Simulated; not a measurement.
## Match the barriers

Saddle point of C₂H₆AlCl₂N, closed shell (CH₃AlCl₂ ([CH3][Al]([Cl])[Cl]) + CH₃N ([CH2][NH]) → C₂H₆AlCl₂N ([CH3][CH2][NH][Al]([Cl])[Cl]); bonds formed: C2–C6; dative contacts that become bonds: Al1–N5; bonds broken: Al1–C2), PBE0-D4/def2-TZVP structure:

```json
{"atom": "Al1", "x (Å)": "-0.8443", "y (Å)": "-0.3706", "z (Å)": "-0.7641"}
{"atom": "C2", "x (Å)": "0.3077", "y (Å)": "-0.8076", "z (Å)": "0.9342"}
{"atom": "Cl3", "x (Å)": "-0.2839", "y (Å)": "-1.6678", "z (Å)": "-2.3195"}
{"atom": "Cl4", "x (Å)": "-2.8305", "y (Å)": "-0.3267", "z (Å)": "-0.0709"}
{"atom": "N5", "x (Å)": "-0.2048", "y (Å)": "1.4015", "z (Å)": "-0.9311"}
{"atom": "C6", "x (Å)": "0.8123", "y (Å)": "0.9741", "z (Å)": "-0.1672"}
{"atom": "H7", "x (Å)": "-0.1128", "y (Å)": "-1.8186", "z (Å)": "0.7772"}
{"atom": "H8", "x (Å)": "-0.1399", "y (Å)": "-0.4075", "z (Å)": "1.8431"}
{"atom": "H9", "x (Å)": "1.3737", "y (Å)": "-0.9752", "z (Å)": "1.0710"}
{"atom": "H10", "x (Å)": "-0.7999", "y (Å)": "2.0625", "z (Å)": "-0.4419"}
{"atom": "H11", "x (Å)": "1.6166", "y (Å)": "0.4526", "z (Å)": "-0.6796"}
{"atom": "H12", "x (Å)": "1.1058", "y (Å)": "1.4831", "z (Å)": "0.7487"}
```

Program: an electronic-structure code. Basis: def2-TZVPP, with def2-QZVPP for the basis limit. Cores are frozen in the correlated methods. Extrapolation: Hartree–Fock as exp(−7.88 √X), correlation as X^−2.97. Four methods, as single points on the PBE0-D4 structures, gave these electronic barriers from the start structure: 100.7, 128.7, 158.9, 192.9 kJ/mol.

The methods were, in alphabetical order, BHLYP-D4, HF, PBE0-D4, SPW92. Which gave which? (A judgement: the text doesn't fix the answer.)

The calculation gives: SPW92 100.7; PBE0-D4 128.7; BHLYP-D4 158.9; HF 192.9 kJ/mol. For comparison, CCSD(T) at an estimated basis limit (MP2 extrapolated from triple and quadruple zeta, plus CCSD(T) − MP2 in triple zeta) gives 149.0 kJ/mol.

No T1 diagnostic of these runs exceeds 0.014.

Labels in which every atom is bracketed show which atoms are joined, not bond orders.

For scale, one of the runs: CCSD(T)/def2-TZVPP, 303 basis functions, launched by `dft run in.yaml --threads 8 --pin off --events-out ev --progress --plain --max-ram 19148MiB`. Hardware: 8 CPU threads of an Intel Xeon, shared host. Wall time 4.5 min; peak host memory 10 GiB.
